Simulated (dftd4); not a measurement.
C₄H₇FOSi (SMILES F[C@H]1C=C[SiH2]OC1), singlet, at a GFN2-xTB geometry; D4 for wb97x (dftd4).

Input for dftd4:
```
$ dftd4 mol.xyz --func wb97x --charge 0 --json dftd4.json --noedisp

# file mol.xyz
14

F     -1.00354142     0.00100263     1.62950894
C     -1.37109201     0.14645723     0.29411066
C     -0.73841117     1.39040680    -0.25832650
C      0.57416672     1.45491467    -0.44343483
Si     1.53568041    -0.14497187    -0.18404797
O      0.43074764    -1.27250671    -0.59727436
C     -0.94305773    -1.13105788    -0.43766915
H     -2.46586536     0.21025816     0.29697588
H     -1.40591909     2.22048501    -0.45152477
H      1.01436734     2.36848077    -0.81282138
H      2.57119923    -0.36096550    -1.18321599
H      1.96797939    -0.27353041     1.20627748
H     -1.31210798    -1.99107561     0.13468197
H     -1.41292255    -1.13734113    -1.42916808
```

The log (banner, timings and long lists left out):

```
                    ____  _____ _____     ____  _  _
      -------------|  _ \|  ___|_   _|---|  _ \| || |------------
     |             | | | | |_    | | ___ | | | | || |_           |
     |             | |_| |  _|   | ||___|| |_| |__   _|          |
     |             |____/|_|     |_|     |____/   |_|            |
     |             ===================================           |
     |            E. Caldeweyher, S. Ehlert & S. Grimme          |
     |          Mulliken Center for Theoretical Chemistry        |
     |                    University of Bonn                     |
      -----------------------------------------------------------

Rational (Becke-Johnson) damping: wb97x-D4-ATM
---------------------
  s6         1.0000
  s8         0.5093
  s9         1.0000
  a1         0.0662
  a2         5.4487
 alp        16.0000
--------------------

Dispersion energy:      -2.8692155122112E-02 Eh

[Info] JSON dump of results written to 'dftd4.json'
```
